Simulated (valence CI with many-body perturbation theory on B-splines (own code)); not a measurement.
Values are calculated unless marked as measured or tabulated.
**Sensitivity of CI+MBPT for Cu XV**

Level of theory: configuration interaction combined with many-body perturbation theory (CI+MBPT): five valence electrons over a frozen Dirac-Fock core [Ne], a basis of 6 s, 6 p, 5 d, 3 f, 1 g functions for each j, with the one-electron correlation potential Σ1 (screened to all orders), the two-electron term Σ2, the three-electron term Σ3, Breit, model QED; selected single and double excitations, second order for the rest, scaled by the run's own slope (own B-spline code, finite nucleus).

No measured spectrum was set against this ion. As an estimate, levels of excited configurations hold to 0.05 to 0.15 % of their energy, terms of the ground configuration to about 0.5 %. Among the levels kept, up to 1100 cm⁻¹ of a level comes from second order outside the variational space, and about a tenth of that is noise between levels of different J, which matters for small intervals.

The reference run has the lowest level 3s²3p³ ⁴S°_3/2 and an ionisation energy of 478.206 eV. Its largest variational space holds 9996 state functions.

Names give the largest LS component (configuration and term), which can be under half, so a name can repeat, a term be missing and a line seem to break the LS rules; names also repeat where a configuration has a term twice. Letters in brackets count levels of one name in rising energy.

Changed runs:
A. lowest core n in screening and Σ2 1 → 2
B. screening of Σ1 on → off
C. size limit of the variational space 10000 → 3000; hole-hole ladder in Σ2 on → off
D. scale of Σ1 1 → 0 (bad on purpose)

Excitation energies of the reference run in cm⁻¹, and shifts in cm⁻¹:

| Level | Reference | A | B | C | D |
| --- | --- | --- | --- | --- | --- |
| 3s²3p³ ²D°_3/2 | 48394 | -5.5 | +0.4 | +42 | -26 |
| 3s²3p³ ²D°_5/2 | 58254 | -3.9 | +0.9 | +39 | -83 |
| 3s²3p³ ²P°_1/2 | 91736 | -14 | +0.8 | +60 | -93 |
| 3s²3p³ ²P°_3/2 | 106700 | -12 | +1.2 | +51 | -191 |
| 3s3p⁴ ⁴P_5/2 | 338058 | +3.6 | -16 | +27 | +716 |
| 3s3p⁴ ⁴P_3/2 | 355559 | +3.1 | -15 | +22 | +640 |
| 3s3p⁴ ⁴P_1/2 | 362337 | +2.8 | -15 | +21 | +622 |
| 3s3p⁴ ²D_3/2 | 419354 | +11 | -7.3 | +54 | +633 |
| 3s3p⁴ ²D_5/2 | 424201 | +11 | -7.7 | +56 | +591 |
| 3s²3p²3d ²P_3/2 | 478141 | +26 | +11 | -19 | +614 |
| 3s3p⁴ ²S_1/2 [a] | 483652 | +17 | +0.2 | +43 | +599 |
| 3s3p⁴ ²S_1/2 [b] | 511231 | +11 | +2.3 | +37 | +479 |
| Ionisation energy (eV) | 478.206 | +0.0018 | +0.008 | -0.021 | -0.638 |

Time and hardware: 5 timed runs behind this needed 14 to 28 s of wall time each (median 25 s), on one thread of Arm Neoverse V2. The hosts were shared with other jobs.
